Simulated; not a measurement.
No74+, configuration [Ar] 3d9 5d1 (not the ground configuration). All-electron calculation, scalar-relativistic Kohn-Sham, BLYP, spin-polarised, spherical densities, point nucleus; open shells are filled with parallel spins first (spin-orbit coupling, left out, can overturn this in heavy ions). Program: a radial shooting solver on a logarithmic mesh with Libxc functionals.

Unscreened Slater integrals over Kohn-Sham orbitals (eV). They are taken over the spin-up orbitals.

integral,value
"F0(5d,5d)",57.739
"F2(5d,5d)",29.395
"F4(5d,5d)",20.471
"F0(5d,3d)",80.013
"F2(5d,3d)",17.413
"F4(5d,3d)",8.4597
"G0(5d,3d)",4.1545
"G2(5d,3d)",6.2775
"G4(5d,3d)",5.2727
"F0(5d,3p)",78.601
"F2(5d,3p)",17.396
"G1(5d,3p)",4.1108
"G3(5d,3p)",4.3590
"F0(5d,3s)",79.112
"G2(5d,3s)",3.9008
"F0(3d,3d)",210.56
"F2(3d,3d)",108.39
"F4(3d,3d)",70.008
"F0(3d,3p)",197.45
"F2(3d,3p)",94.865
"G1(3d,3p)",102.77
"G3(3d,3p)",68.388
"F0(3d,3s)",202.56
"G2(3d,3s)",87.170
"F0(3p,3p)",190.20
"F2(3p,3p)",94.435
"F0(3p,3s)",194.04
"G1(3p,3s)",126.32
"F0(3s,3s)",198.60

Derived for the open shells (J is the average intra-shell exchange parameter used in DFT+U). 3d: Racah B = F2/49 - 5 F4/441 = 1.418 eV, C = 35 F4/441 = 5.556 eV, C/B = 3.92, F4/F2 = 0.646, J = (F2 + F4)/14 = 12.74 eV. 5d: Racah B = F2/49 - 5 F4/441 = 0.3678 eV, C = 35 F4/441 = 1.625 eV, C/B = 4.42, F4/F2 = 0.696, J = (F2 + F4)/14 = 3.562 eV.

The calculation behind this took 0.16 s on one thread (processor not recorded).
